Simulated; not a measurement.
Breaking the O3–H4 bond in GaH3O2 (SMILES [OH][GaH][OH]) (multiplicity 1 held, fragments rigid). Energies count from the point at 0.963 Å.
Geometry at that point (charge 0, multiplicity 1):
```xyz
6

Ga    -0.2440    -0.1775    -0.1512
H     -1.3542    -1.0163    -0.8271
O      0.0204     1.5378    -0.5766
H      0.7423     1.9403    -0.0819
O      0.9023    -0.7560     1.1056
H      0.7953    -1.6758     1.3651
```

Restricted levels (R-, RO-) in cc, def2 and unpolarised 6-31G sets keep to the state of the molecule at rest. Active spaces are followed from a long bond inwards. Curves can end on different states.

Cores are frozen in the correlated methods. Filled d and f shells under p-block atoms count as core.

The values were computed with an electronic-structure code (Gaussian basis) for Hartree–Fock, density functionals and correlated methods.

R-PBE/cc-pVTZ gives 6.475 eV for the energy at R = 3.082 Å.

**Question.** Predict the shift from PBE, with its sign, for: R-r2SCAN/cc-pVTZ, R-B3LYP/cc-pVTZ, R-wB97X-V/cc-pVTZ, R-MP2/cc-pVTZ, R-CCSD(T)/cc-pVTZ, SC-NEVPT2 on CASSCF(4,3)/cc-pVTZ, FIC-MRCISD+Q on CASSCF(4,3)/cc-pVTZ.

**Answer.** R-r2SCAN/cc-pVTZ 0.508; R-B3LYP/cc-pVTZ 0.668; R-wB97X-V/cc-pVTZ 1.721; R-MP2/cc-pVTZ -0.196; R-CCSD(T)/cc-pVTZ -1.498; SC-NEVPT2 on CASSCF(4,3)/cc-pVTZ -1.001; FIC-MRCISD+Q on CASSCF(4,3)/cc-pVTZ -1.188 eV. 3 of 7 lie above PBE; the widest gap is to R-wB97X-V/cc-pVTZ. On a bond stretched this far, coupled cluster on a closed-shell reference ends too high or turns over, so the R-CCSD(T) value, here below both multireference levels, reflects a failure of the method and is not the bond's true energy.

Doubts at one or more of the structures used: a restricted determinant that unrestricted orbitals would lower (R-PBE/cc-pVTZ, R-r2SCAN/cc-pVTZ, R-B3LYP/cc-pVTZ, R-wB97X-V/cc-pVTZ, R-MP2/cc-pVTZ, R-CCSD(T)/cc-pVTZ); other coupled-cluster roots lie near (R-CCSD(T)/cc-pVTZ); active orbitals that take no part (SC-NEVPT2 on CASSCF(4,3)/cc-pVTZ, FIC-MRCISD+Q on CASSCF(4,3)/cc-pVTZ).

The program is a quantum-chemistry and plane-wave code.
